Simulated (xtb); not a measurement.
C3H8OSi2, SMILES C1=C[SiH2][Si@@H]1OC. All values are semi-empirical tight-binding results from xtb (GFN2-xTB unless named), good for trends rather than for accurate numbers. The structure is a stationary point at GFN2-xTB. The structure was generated by enumeration; whether it is a known compound was not checked. Other conformers were not sampled.

```json
{
 "orbital_gap": "3.26 eV",
 "dipole_moment": "1.56 D",
 "zero_point_energy": "60.5 kcal/mol",
 "G − E(el) at 298.15 K (modified RRHO)": "39.5 kcal/mol",
 "static polarisability (D4 model)": "93.0 bohr³",
 "solvation energy, GFN2-xTB/ALPB(water)": "0.1 kcal/mol",
 "solvation energy, GFN2-xTB/ALPB(ether)": "-4.6 kcal/mol"
}
```
